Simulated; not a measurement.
`C=C[SiH](C)S` and `C[SiH](S)[AlH][OH]` differ in one atom or group.

PBE0-D4/def2-TZVP geometries, multiplicity 1. Each molecule was computed in one conformer, which needn't be the lowest.

```csv
property,`C=C[SiH](C)S`
HOMO energy (B3LYP/def2-TZVPP) / eV,-6.96
LUMO energy (PBE/def2-TZVPP) / eV,-1.60
HOMO–LUMO gap (PBE/def2-TZVPP) / eV,4.39
HOMO–LUMO gap (B3LYP/def2-TZVPP) / eV,6.13
HOMO energy (PBE/def2-TZVPP) / eV,-5.99
LUMO energy (B3LYP/def2-TZVPP) / eV,-0.83
```

(1) What does the change do to each property? (An estimate is asked.)

Results:

(1) The program gave:
```json
{"property": "HOMO energy (B3LYP/def2-TZVPP) / eV", "`C[SiH](S)[AlH][OH]`": "-6.47", "shift": "0.49"}
{"property": "LUMO energy (PBE/def2-TZVPP) / eV", "`C[SiH](S)[AlH][OH]`": "-1.09", "shift": "0.51"}
{"property": "HOMO–LUMO gap (PBE/def2-TZVPP) / eV", "`C[SiH](S)[AlH][OH]`": "4.54", "shift": "0.15"}
{"property": "HOMO–LUMO gap (B3LYP/def2-TZVPP) / eV", "`C[SiH](S)[AlH][OH]`": "6.01", "shift": "-0.12"}
{"property": "HOMO energy (PBE/def2-TZVPP) / eV", "`C[SiH](S)[AlH][OH]`": "-5.63", "shift": "0.36"}
{"property": "LUMO energy (B3LYP/def2-TZVPP) / eV", "`C[SiH](S)[AlH][OH]`": "-0.46", "shift": "0.37"}
```

With PBE0 the HOMO rises by 0.54 eV and the LUMO rises by 0.35 eV, so the gap narrows by about 0.19 eV. PBE moves the HOMO by 0.36 eV and ωB97M-V by 0.77 eV.

B3LYP here is the variant with VWN-RPA as its local correlation; programs differ in this.

Positive LUMOs are unbound, so they and the gaps depend on the basis.

Wall-clock times of runs on species here (12 to 13 atoms): PBE0-D4/def2-TZVPP single point (2 runs), 4.2 to 7 s each; B97M-V/def2-TZVPP single point, 19 s; wB97M-V/def2-TZVPP single point (2 runs), 16 to 25 s each; PBE0-D4/def2-TZVP relaxation (2 runs), 48 to 50 s each; PBE0-D4/def2-TZVP vibrational analysis, 6.3 min. They ran on 4 threads of Arm Neoverse N1 or Arm Neoverse V2. The hosts were shared, so the times are rough. The program was a development build.
